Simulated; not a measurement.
Abridged output of a molecular run:

```
Functional definition: HF
1548 factors; integrals over basis functions are off by at most 8.5e-4 eV
mean field evaluation 1: about -74162.1343 eV, gradient 5.2e1 eV
mean field evaluation 2: about -74162.3157 eV, gradient 5.2e1 eV
mean field evaluation 4: about -74167.2261 eV, gradient 4.0e0 eV
mean field evaluation 8: about -74167.2872 eV, gradient 2.7e-1 eV
mean field -74167.28741967 eV, -2725.5975402797 hartree, gradient 2.6e-6 eV, S^2 0.000000; 0 other end points of the search recorded, 0 dependent functions left out
17 core orbitals not correlated: weight in the atoms' cores, before any rotation towards them, 1.000 or more for the frozen orbitals, at most 0.000 for the correlated occupied ones
reference -74167.28741967 eV, -2725.5975402797 hartree; 21, 21 occupied and 215, 215 virtual orbitals, 1548 factors
second order -29.96002232 eV of doubles, -0.00000000 eV of singles
cycle   1  -29.87251495 eV  change    8.8e-2 eV  update   1.1e-1
cycle   2  -30.56782303 eV  change   -7.0e-1 eV  update   3.2e-2
cycle   3  -30.70661263 eV  change   -1.4e-1 eV  update   1.5e-2
cycle   4  -30.69204431 eV  change    1.5e-2 eV  update   3.3e-3
cycle   5  -30.69084574 eV  change    1.2e-3 eV  update   1.5e-3
cycle   6  -30.69169526 eV  change   -8.5e-4 eV  update   4.4e-4
cycle   7  -30.69147432 eV  change    2.2e-4 eV  update   1.7e-4
cycle   8  -30.69144037 eV  change    3.4e-5 eV  update   4.6e-5
perturbative correction -1.17790073 eV, -0.0432870534 hartree
Total energy: -74199.15676077 eV, -2726.7687169635 hartree
```

Its atoms:

Cartesian coordinates in Å:
```
C -1.172 0.976 0.051
Ge 0.322 -0.227 0.104
O -0.275 -1.823 0.537
O 1.198 -0.356 -1.426
Cl 1.804 0.408 1.548
H -1.706 0.932 1.000
H -0.821 1.992 -0.124
H -1.840 0.675 -0.757
H 0.381 -2.514 0.413
H 2.109 -0.062 -1.347
```

Problem. Which basis set was used?
A. cc-pV(Q+d)Z
B. def2-TZVPP
C. def2-SVP
D. cc-pV(D+d)Z

Solution. B. It gives 253 functions.

Problem. Write the keys of the input that set method, charge and spin (a neutral closed shell needs none for the last two).

Solution. 
```yaml
correlation: {method: ccsd_t}
```

Wall time of a run on this molecule (10 atoms): CCSD(T)/def2-TZVPP single point, 13 s. It ran on one NVIDIA H100 GPU, with 2 threads of AMD EPYC 7R13. The host and GPU were shared, and the program was a development build.
